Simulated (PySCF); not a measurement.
**Trend along the halogens: MBe cations**

HF with triple-zeta basis sets in PySCF, for the lowest determinant that a PBE0 search found; no spin–orbit coupling. De refers to high-spin ground-configuration atoms (the charge goes to the atom of lower measured ionisation energy or higher electron affinity, which is not always the lowest computed limit). A positive dipole points towards Be; it is taken about the centre of mass and depends on that origin.

| M | basis | reference | charged atom | state (unpaired electrons) | Re (Å) | ωe (cm⁻¹) | De (eV) | μ (D) |
| --- | --- | --- | --- | --- | --- | --- | --- | --- |
| F | cc-pVTZ | RHF | Be+ | singlet (closed shell) | 1.303 | 1525 | 4.08 | 7.93 |
| Cl | pcseg-2 | RHF | Be+ | singlet (closed shell) | 1.716 | 1046 | 3.05 | 8.70 |
| At | def2-TZVP | RHF | At+ | singlet (closed shell) | 2.179 | 673 | n/a | 9.08 |

The shortest bond is that of BeF⁺ (1.303 Å), the longest that of BeAt⁺ (2.179 Å).

The rows differ in basis set, which adds steps of its own.

Down a group the atoms grow and get heavier, so bonds lengthen and wavenumbers fall; this series shows no clear exception.

These are scalar-relativistic numbers at best; spin–orbit coupling would shift them, the dissociation energy most. For an ion De counts to the pair picked by the measured ionisation energies or electron affinities, which need not be the lowest pair at this level. Where the molecule has an RHF reference, its open-shell atoms are computed with UHF. Hartree–Fock leaves out correlation, which carries a large part of most bond energies and some tenths to 1 eV of ionisation energies.
